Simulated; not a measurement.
Pulling on the Se3–H4 bond in CdFHSe (SMILES [F][Cd][SeH]) (multiplicity 1 held, fragments rigid). Energies count from the point at 1.473 Å.
Geometry at that point (charge 0, multiplicity 1):
```tsv
atom	x (Å)	y (Å)	z (Å)
Cd	0.4182	-0.5398	0.2903
F	1.5232	-1.9575	1.0651
Se	-0.9710	1.2188	-0.7056
H	-0.7684	2.0868	0.4677
```

R- and RO- levels are restricted; in cc, def2 and unpolarised 6-31G sets they are followed outwards from rest. U- levels take the lowest unrestricted solution at each point, which mixes spins at long bonds. Active spaces are followed from a long bond inwards. Levels need not reach the same state.

Correlated levels freeze the cores. Filled d and f shells under p-block atoms count as core.

The values were computed with an electronic-structure code. Each number belongs to the level named beside it. In def2 rows elements past Kr take small-core potentials, without spin–orbit coupling.

| level | energy at R = 4.715 Å (eV) |
|---|---|
| R-HF/def2-SVP | 7.492 |
| U-MP2/def2-SVP | 3.379 |
| R-SCS-MP2/def2-SVP | 3.599 |
| R-CCSD/def2-SVP | 3.915 |
| U-CCSD/def2-SVP | 3.410 |
| U-CCSD(T)/def2-SVP | 3.443 |
| CASSCF(4,3)/def2-SVP | (withheld) |
| SC-NEVPT2 on CASSCF(4,3)/def2-SVP | 3.334 |
| FIC-MRCISD+Q on CASSCF(4,3)/def2-SVP | 3.433 |

At this length R-CCSD ends too high (3.915 eV against 3.410 eV from U-CCSD), which is a failure of coupled cluster on a closed-shell reference for a broken bond and not the bond's true energy.

### Question
Some entries are withheld; supply them.

### Answer

- CASSCF(4,3)/def2-SVP, energy at R = 4.715 Å (eV): 3.083

Doubts at one or more of the structures used: a restricted determinant that unrestricted orbitals would lower (R-HF/def2-SVP, R-SCS-MP2/def2-SVP, R-CCSD/def2-SVP); a spin-contaminated determinant (U-MP2/def2-SVP, U-CCSD/def2-SVP, U-CCSD(T)/def2-SVP); other coupled-cluster roots lie near (R-CCSD/def2-SVP); active orbitals that take no part (CASSCF(4,3)/def2-SVP, SC-NEVPT2 on CASSCF(4,3)/def2-SVP, FIC-MRCISD+Q on CASSCF(4,3)/def2-SVP).
